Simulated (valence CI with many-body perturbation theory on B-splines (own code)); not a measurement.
## Sg LXXIV: one-electron terms

Level of theory: configuration interaction combined with many-body perturbation theory (CI+MBPT): five valence electrons over a frozen Dirac-Fock core [Ar] 3d10, a basis of 11 s, 11 p, 10 d, 8 f, 5 g, 2 h functions for each j, with the one-electron correlation potential Σ1 (screened to all orders), the two-electron term Σ2, the three-electron term Σ3, Breit, model QED; selected single and double excitations, second order for the rest, scaled by the run's own slope (own B-spline code, finite nucleus).

The last digits are not significant, and no measured levels were compared; by estimate large intervals hold to a few tenths of a per cent, small ones and those within an open d or f shell to about a per cent. Among the levels kept, up to 2200 cm⁻¹ of a level comes from second order outside the variational space, and about a tenth of that is noise between levels of different J, which matters for small intervals.

These are the spectroscopic orbitals of the CI (the correlating ones are not listed), shaped by the core and the other valence electrons. h is the expectation value of the core's Dirac-Fock operator, without the valence repulsion; Σ1 is computed up to l = 3 at one energy for each symmetry, that of its lowest orbital but kept below the first core excitation, so for empty shells it is not the orbital's own correlation shift; Breit and QED include the response of the core, and the two lowest orbitals of each symmetry also the frequency dependence of Breit exchange, which makes a step in that column.

```
Orbital  h (hartree)  Σ1 (cm⁻¹)  Breit (cm⁻¹)  QED (cm⁻¹)  ⟨r⟩ (bohr)
  4s1/2      -255.92     -18778         70418       51792      0.2315
  5s1/2       -153.8      -6803         31352       23986      0.3877
  6s1/2      -102.55      -3310         16303       12868      0.5854
  7s1/2      -73.221      -1889          9689        7715      0.8231
  8s1/2      -54.879      -1187          6230        4987       1.101
  9s1/2      -42.653       -797          4242        3407       1.420
  4p1/2      -248.91     -20948        109722       10774      0.2259
  5p1/2      -150.36      -7642         49516        5007      0.3849
  6p1/2      -100.63      -3763         25709        2716      0.5848
  7p1/2      -72.048      -2162         15387        1638      0.8249
  8p1/2      -54.112      -1364          9940        1063       1.105
  9p1/2      -42.125       -919          6792         729       1.427
  4p3/2      -222.57     -14757         49004       11313      0.2549
  5p3/2      -137.79      -6035         23038        5441      0.4220
  6p3/2      -93.669      -3125         14776        3023      0.6299
  7p3/2      -67.794      -1846          9010        1853      0.8780
  8p3/2      -51.326      -1186          5898        1217       1.167
  9p3/2      -40.202       -809          4071         842       1.496
  4d3/2      -212.79     -18384         45262       -1133      0.2410
  5d3/2      -133.02      -7229         21516        -434      0.4124
  6d3/2      -91.007      -3710         11923        -212      0.6240
  7d3/2      -66.156      -2183          7299        -120      0.8760
  8d3/2      -50.247      -1401          4792       -74.5       1.168
  4d5/2      -207.78     -16196         29324        1013      0.2483
  5d5/2      -130.55      -6348         13375         590      0.4213
  6d5/2      -89.602      -3259          7498         359      0.6346
  7d5/2      -65.283      -1921          4546         232      0.8884
  8d5/2      -49.669      -1234          2968         157       1.183
  4f5/2      -197.85     -17151         21918       -1580      0.2198
  5f5/2      -126.05      -5629          9227        -744      0.3978
  6f5/2      -87.144      -2828          4810        -414      0.6150
  7f5/2      -63.785      -1669          2869        -255      0.8724
  4f7/2      -196.24     -15487         10891        -480      0.2230
  5f7/2      -125.17      -5130          4679        -194      0.4016
  6f7/2      -86.625      -2602          2534        -100      0.6194
  7f7/2      -63.456      -1546          1533       -58.9      0.8776
  5g7/2      -122.65                     1312        -223      0.3602
  6g7/2      -85.223                     1037        -148      0.5801
  7g7/2      -62.595                      709         -99      0.8405
  5g9/2      -122.25                      292        36.0      0.3622
  6g9/2      -84.985                      233         4.1      0.5824
  7g9/2      -62.443                      152        -2.6      0.8431
  6h9/2      -84.664                                           0.5216
 6h11/2      -84.512                                           0.5231
```

Among the shells of the start configuration 4s2 4p3, Σ1 is largest in size for 4p1/2, where it is 0.038 % of h.

Lowest root of each symmetry, sizes in configuration state functions:

| J | Parity | Roots | Reference | Variational | Second order | Change by selected CI (cm⁻¹) | Change by second order (cm⁻¹) |
| --- | --- | --- | --- | --- | --- | --- | --- |
| 1/2 | even | 17 | 62 | 31998 | 1449640 | -19059 | -553 |
| 3/2 | even | 26 | 102 | 31997 | 2610210 | -21901 | -789 |
| 5/2 | even | 27 | 113 | 31999 | 2988986 | -23424 | -1067 |
| 7/2 | even | 21 | 93 | 31993 | 3077385 | -18641 | -1718 |
| 9/2 | even | 15 | 64 | 32000 | 2975664 | -18681 | -1494 |
| 11/2 | even | 6 | 30 | 31998 | 2464177 | -28945 | -851 |
| 13/2 | even | 2 | 10 | 32000 | 1764405 | -37601 | -340 |
| 1/2 | odd | 15 | 86 | 31996 | 1011290 | -15582 | -466 |
| 3/2 | odd | 24 | 145 | 31999 | 1987919 | -16037 | -591 |
| 5/2 | odd | 23 | 163 | 31995 | 2365814 | -14650 | -1360 |
| 7/2 | odd | 19 | 152 | 32000 | 2369132 | -30151 | -1009 |
| 9/2 | odd | 10 | 116 | 31992 | 2450535 | -22231 | -1246 |
| 11/2 | odd | 3 | 74 | 31997 | 1803924 | -25027 | -491 |

Cost: the calculation behind this took 5.1 min of wall time on one thread of Arm Neoverse V1. The host was shared with other jobs.
